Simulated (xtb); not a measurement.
xtb input (GFN1-xTB):

```bash
xtb mol.xyz --gfn 1 --sp --chrg 0 --uhf 1
```
mol.xyz:
```
9

C     -1.61285901     0.83703928     0.45638298
O     -0.85301094    -0.36059163     0.28809469
B      0.43433490    -0.30838912    -0.11807530
O      1.14566325    -1.47371516    -0.27304858
O      1.07816873     0.87513053    -0.38853069
H     -1.15940129     1.48397756     1.20900781
H     -1.68949748     1.38551876    -0.48377337
H     -2.60634414     0.53934519     0.78480894
H      1.99415419     0.78427850    -0.67008817
```

Output:

```
           -------------------------------------------------
          |                Calculation Setup                |
           -------------------------------------------------

           -------------------------------------------------
          |                 G F N 1 - x T B                 |
           -------------------------------------------------

        Reference                      10.1021/acs.jctc.7b00118
      * Hamiltonian:
        H0-scaling (s, p, d)           1.850000    2.250000    2.000000
        zeta-weighting                 0.000000
      * Dispersion:
        s8                             2.400000
        a1                             0.630000
        a2                             5.000000
        s9                             0.000000
      * Repulsion:
        kExp                           1.500000
        rExp                           1.000000
      * Coulomb:
        alpha                          2.000000
        third order                    atomic
        anisotropic                    false
      * Halogen bond correction:
        rad-scale                      1.300000
        damping                        0.440000

          ...................................................
          :                      SETUP                      :
          :.................................................:
          :  # basis functions                  28          :
          :  # atomic orbitals                  28          :
          :  # shells                           18          :
          :  # electrons                        29          :
          :  # halogen bonds                     0          :
          :  max. iterations                   250          :
          :  Hamiltonian                  GFN1-xTB          :
          :  restarted?                      false          :
          :  GBSA solvation                  false          :
          :  PC potential                    false          :
          :  electronic temp.          300.0000000     K    :
          :  accuracy                    1.0000000          :
          :  -> integral cutoff          0.2500000E+02      :
          :  -> integral neglect         0.1000000E-07      :
          :  -> SCF convergence          0.1000000E-05 Eh   :
          :  -> wf. convergence          0.2000000E-04 e    :
          :  Broyden damping             0.4000000          :
          :  net charge                          0          :
          :  unpaired electrons                  1          :
          ...................................................

 iter      E             dE          RMSdq      gap      omega  full diag
   1    -19.5580459 -0.195580E+02  0.856E+00    9.42       0.0  T
   2    -19.8075023 -0.249456E+00  0.535E+00    4.43       1.0  T
   3    -19.8943035 -0.868012E-01  0.292E+00    8.37       1.0  T
   4    -19.7672469  0.127057E+00  0.268E+00    8.98       1.0  T
   5    -19.8830407 -0.115794E+00  0.134E+00    8.05       1.0  T
   6    -19.9063887 -0.233479E-01  0.170E-01    9.04       1.0  T
   7    -19.9070334 -0.644774E-03  0.116E-01    8.94       1.0  T
   8    -19.9069632  0.702058E-04  0.983E-02    8.98       1.0  T
   9    -19.9070020 -0.387593E-04  0.101E-01    8.92       1.0  T
  10    -19.9071882 -0.186250E-03  0.293E-02    8.94       1.1  T
  11    -19.9072052 -0.169172E-04  0.714E-03    8.95       4.7  T
  12    -19.9072062 -0.104107E-05  0.179E-03    8.95      18.6  T
  13    -19.9072063 -0.655152E-07  0.181E-04    8.95     184.5  T
  14    -19.9072063  0.149036E-08  0.329E-04    8.95     101.4  T
  15    -19.9072063 -0.120325E-08  0.222E-04    8.95     149.9  T
  16    -19.9072063 -0.101274E-08  0.215E-05    8.95    1551.1  T

   *** convergence criteria satisfied after 16 iterations ***

         #    Occupation            Energy/Eh            Energy/eV
      -------------------------------------------------------------
         1        2.0000           -0.8080594             -21.9884
       ...           ...                  ...                  ...
         9        2.0000           -0.5878342             -15.9958
        10        2.0000           -0.5631726             -15.3247
        11        2.0000           -0.5256142             -14.3027
        12        2.0000           -0.5144084             -13.9978
        13        2.0000           -0.5142225             -13.9927
        14        1.8985           -0.4922641             -13.3952
        15        1.1015           -0.4881209             -13.2824 (HOMO)
        16                         -0.1591824              -4.3316 (LUMO)
        17                         -0.1417031              -3.8559
        18                         -0.1205125              -3.2793
        19                         -0.0931412              -2.5345
        20                         -0.0931254              -2.5341
       ...                                ...                  ...
        28                          0.6395880              17.4041
      -------------------------------------------------------------
                  HL-Gap            0.3289384 Eh            8.9509 eV
             Fermi-level           -0.4069221 Eh          -11.0729 eV

 SCC (total)                   0 d,  0 h,  0 min,  0.009 sec
 SCC setup                      ...        0 min,  0.000 sec (  0.657%)
 Dispersion                     ...        0 min,  0.000 sec (  0.304%)
 classical contributions        ...        0 min,  0.000 sec (  0.115%)
 integral evaluation            ...        0 min,  0.001 sec ( 12.663%)
 iterations                     ...        0 min,  0.002 sec ( 17.570%)
 molecular gradient             ...        0 min,  0.006 sec ( 67.529%)
 printout                       ...        0 min,  0.000 sec (  1.070%)

         :::::::::::::::::::::::::::::::::::::::::::::::::::::
         ::                     SUMMARY                     ::
         :::::::::::::::::::::::::::::::::::::::::::::::::::::
         :: total energy             -19.776626823790 Eh    ::
         :: gradient norm              0.079470976982 Eh/a0 ::
         :: HOMO-LUMO gap              8.950870621207 eV    ::
         ::.................................................::
         :: SCC energy               -19.907206264097 Eh    ::
         :: -> electrostatic           0.107712710147 Eh    ::
         :: repulsion energy           0.132644122768 Eh    ::
         :: dispersion energy         -0.002064682461 Eh    ::
         :: halogen bond corr.         0.000000000000 Eh    ::
         :: add. restraining           0.000000000000 Eh    ::
         :: total charge               0.000000000019 e     ::
         :::::::::::::::::::::::::::::::::::::::::::::::::::::

           -------------------------------------------------
          |                Property Printout                |
           -------------------------------------------------

    * Orbital Energies and Occupations

         #    Occupation            Energy/Eh            Energy/eV
      -------------------------------------------------------------
         1        2.0000           -0.8080594             -21.9884
       ...           ...                  ...                  ...
         3        2.0000           -0.7494560             -20.3937
         4        2.0000           -0.6938879             -18.8817
         5        2.0000           -0.6631687             -18.0457
         6        2.0000           -0.6167452             -16.7825
         7        2.0000           -0.6143547             -16.7174
         8        2.0000           -0.5983195             -16.2811
         9        2.0000           -0.5878342             -15.9958
        10        2.0000           -0.5631726             -15.3247
Note: The following floating-point exceptions are signalling: IEEE_DENORMAL
normal termination of xtb
        11        2.0000           -0.5256142             -14.3027
        12        2.0000           -0.5144084             -13.9978
        13        2.0000           -0.5142225             -13.9927
        14        1.8985           -0.4922641             -13.3952
        15        1.1015           -0.4881209             -13.2824 (HOMO)
        16                         -0.1591824              -4.3316 (LUMO)
        17                         -0.1417031              -3.8559
        18                         -0.1205125              -3.2793
        19                         -0.0931412              -2.5345
        20                         -0.0931254              -2.5341
        21                          0.0334616               0.9105
        22                          0.2033165               5.5325
        23                          0.2429703               6.6116
        24                          0.2592641               7.0549
        25                          0.3359607               9.1420
        26                          0.3962000              10.7811
       ...                                ...                  ...
        28                          0.6395880              17.4041
      -------------------------------------------------------------
                  HL-Gap            0.3289384 Eh            8.9509 eV
             Fermi-level           -0.4069221 Eh          -11.0729 eV

  Mulliken/CM5 charges         n(s)   n(p)   n(d)
     1C     0.18106  0.06732   0.978  2.841  0.000
     2O    -0.42331 -0.44631   1.672  4.751  0.000
     3B     0.71962  0.60231   0.706  1.574  0.000
     4O    -0.45178 -0.42667   1.799  4.653  0.000
     5O    -0.55191 -0.69252   1.693  4.859  0.000
     6H     0.04884  0.11079   0.951  0.000  0.000
     7H     0.04884  0.11079   0.951  0.000  0.000
     8H     0.05613  0.11665   0.944  0.000  0.000
     9H     0.37250  0.55766   0.627  0.000  0.000

Wiberg/Mayer (AO) data.
largest (>0.10) Wiberg bond orders for each atom

 ---------------------------------------------------------------------------
     #   Z sym  total        # sym  WBO       # sym  WBO       # sym  WBO
 ---------------------------------------------------------------------------
     1   6 C    3.884 --     7 H    0.963     6 H    0.963     8 H    0.954
                             2 O    0.950
     2   8 O    2.152 --     3 B    1.029     1 C    0.950
     3   5 B    3.228 --     4 O    1.179     2 O    1.029     5 O    1.002
     4   8 O    1.514 --     3 B    1.179     5 O    0.150
     5   8 O    2.061 --     3 B    1.002     9 H    0.849     4 O    0.150
     6   1 H    0.990 --     1 C    0.963
     7   1 H    0.990 --     1 C    0.963
     8   1 H    1.009 --     1 C    0.954
     9   1 H    0.870 --     5 O    0.849
 ---------------------------------------------------------------------------

Topologies differ in total number of bonds
Writing topology from bond orders to xtbtopo.mol

 dipole moment from electron density (au)
     X       Y       Z
  -0.3868   1.5619   0.0303  total (Debye):    4.091

           -------------------------------------------------
          | TOTAL ENERGY              -19.776626823790 Eh   |
          | GRADIENT NORM               0.079470976982 Eh/α |
          | HOMO-LUMO GAP               8.950870621207 eV   |
           -------------------------------------------------

------------------------------------------------------------------------
------------------------------------------------------------------------
 total:
 SCF:
```
